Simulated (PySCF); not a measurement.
# Computed vibrations of Dy(NC)3

Dy(NC)3 (singlet in the valence; each metal's 4f electrons, 9 of them, lie in its core potential, out of spins and levels). PySCF 2.14.0, RKS PBE, Dy lcecp-1-SVP with ECP55, N def2-SVP, C def2-SVP; non-relativistic Hamiltonian with scalar-relativistic core potentials where named; density fitting; no spin-orbit coupling. Central differences of gradients.

```xyz
7

Dy    0.0000    0.0000    0.0000
N     2.2038    0.0000    0.0000
C     3.4037    0.0001    0.0000
N    -1.1019    1.9085    0.0000
C    -1.7019    2.9476    0.0000
N    -1.1019   -1.9086    0.0000
C    -1.7018   -2.9477    0.0000
```

Run from Python with OMP_NUM_THREADS=2. Where DIIS fails, smearing, a level shift and second-order steps follow.
It took 42 s on 2 threads of Arm Neoverse V2, with other jobs on the host.

Problem. What are the harmonic wavenumbers and infrared intensities?

Solution. Modes are labelled in D3h; negative numbers are unstable modes, those under 60 cm⁻¹ near the noise; a finer grid moves soft modes by up to 10 cm⁻¹.
| cm⁻¹ | km/mol | symmetry |
| --- | --- | --- |
| -28 | – | a2'' |
| 52 | 9.1 | e' |
| 52 | 9.1 | e' |
| 103 | 1.9 | a2'' |
| 112 | 0.0 | e'' |
| 112 | 0.0 | e'' |
| 123 | 0.0 | a2' |
| 179 | 0.4 | e' |
| 179 | 0.4 | e' |
| 397 | 0.0 | a1' |
| 410 | 170.5 | e' |
| 410 | 170.5 | e' |
| 2036 | 697.6 | e' |
| 2036 | 697.6 | e' |
| 2057 | 0.0 | a1' |

Problem. Is this a minimum?

Solution. Probably not: 1 unstable, though so soft as to be near the noise; the lowest moves the atoms so:
```
Dy   0.00  0.00  0.19
N    0.00  0.00 -0.34
C    0.00  0.00 -0.46
N    0.00  0.00 -0.34
C    0.00  0.00 -0.46
N    0.00  0.00 -0.34
C    0.00  0.00 -0.46
```

An lcecp potential fixes the number of 4f electrons, so in runs with it no electron can move into or out of that shell.
